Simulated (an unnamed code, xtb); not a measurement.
One start relaxed at several levels (xtb for GFN2-xTB, else the unnamed code in def2-TZVP with def2 ECPs; the unnamed code runs restricted): In2(CH3)2, start arrangement: linear.

```xyz
10

In    -0.4388    -0.9302    -0.9791
In     0.4388     0.9302     0.9791
C     -1.1125    -2.3582    -2.4822
H     -1.2791    -1.8406    -3.4269
H     -0.3529    -3.1277    -2.6192
H     -2.0427    -2.8211    -2.1531
C      1.1125     2.3582     2.4822
H      1.2791     1.8406     3.4269
H      2.0427     2.8211     2.1531
H      0.3529     3.1277     2.6192
```
Charge 0, spin multiplicity 1.

Bonds are judged by distance (1.2 times the sum of covalent radii, 1.32 for bridging hydrogen, 1.5 where pieces are held stiffly; atoms across a flat four-ring of two O, N, S or halogen bridges, and doubly bridged s-block atoms, are not joined).

```json
[
 {"level": "GFN2-xTB", "first stationary point": "very flat minimum (lowest mode 3 cm⁻¹; its symmetry is not resolved)", "lowering from it (kcal/mol)": "0.0", "final structure": "separated CH3In + CH3In (closest contact In···In 4.0 Å)", "point group": "D3d", "C–In bonds (Å)": "2.333", "In–In bonds (Å)": "-", "C–H bonds (Å)": "1.100", "lowest mode (cm⁻¹)": "3", "rough cost (core-s, shared machine)": "-"},
 {"level": "PBE0-D3(BJ)", "first stationary point": "minimum", "lowering from it (kcal/mol)": "0.0", "final structure": "network as at the start; three-dimensional, 9 bonds (2 C with 4 neighbours, 2 In with 2 neighbours) [CH3][In][In][CH3]", "point group": "C2h", "C–In bonds (Å)": "2.210", "In–In bonds (Å)": "3.003", "C–H bonds (Å)": "1.093 to 1.094", "lowest mode (cm⁻¹)": "37", "rough cost (core-s, shared machine)": "1000"}
]
```

Spin–orbit coupling is left out, which matters for heavy atoms.
GFN2-xTB: Another start of this set ends 10.2 kcal/mol lower at this level (CH3In + CH3In, closest contact In···H 2.82 Å; C2h).
PBE0-D3(BJ): Another start of this set ends 1.90 kcal/mol lower at this level ([CH3][In]([CH3])[In]; Cs).
